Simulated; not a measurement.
Values are calculated unless marked as measured or tabulated.
The beryllium ion Be2+, 2 electrons, occupied as [He]. Level of theory: non-relativistic Kohn-Sham, LDA (Slater exchange, Perdew-Wang correlation), spin-polarised, spherical densities, point nucleus (a radial shooting solver on a logarithmic mesh with Libxc functionals).

Normalised radial functions P(r) = r R(r), r in bohr:

```
   r/bohr * 1s, o 2s (the largest magnitude, 1.38, reaches the edge; | marks zero, & curves that meet)
  0.01706                             |o   *
  0.02083                             |o   *
  0.02545                             | o    *
  0.03108                             | o     *
  0.03796                             |  o     *
  0.04637                             |  o       *
  0.05709                             |   o        *
  0.06973                             |   o          *
  0.08517                             |    o           *
    0.104                             |    o              *
   0.1271                             |     o               *
   0.1552                             |     o                 *
   0.1895                             |      o                  *
   0.2334                             |      o                   *
    0.285                             |     o                    *
   0.3482                             |    o                    *
   0.4252                             |   o                   *
   0.5194                             | o                  *
   0.6344                            o|                *
   0.7748                        o    |            *
    0.954                     o       |        *
    1.165                  o          |    *
    1.423               o             |  *
    1.738               o             |*
    2.123                o            *
    2.593                  o          *
    3.167                     o       *
      3.9                        o    *
    4.763                           o *
    5.818                            o*
    7.106                             &
```

1s: eigenvalue -130.78 eV, 0 radial nodes, <r> = 0.421 bohr, 90 % of the charge inside 0.758 bohr. 2s (empty): eigenvalue -20.343 eV, 1 radial node at r = 0.580 bohr, <r> = 2.07 bohr, 90 % of the charge inside 3.22 bohr.

Run time: the run behind this needed 0.04 s (wall time) on one thread of Arm Neoverse V2. The host was shared, so the time is rough.
